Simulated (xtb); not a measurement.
xtb input:

```bash
xtb mol.xyz --gfn 1 --sp --chrg 0 --uhf 1
```
mol.xyz:
```
2

Pb    -0.00000000    -0.00000000    -0.78916918
Br     0.00000000     0.00000000     1.84891064
```

**Question.** What final total energy does it print?

**Answer.** -5.49186 Eh (GFN1-xTB).
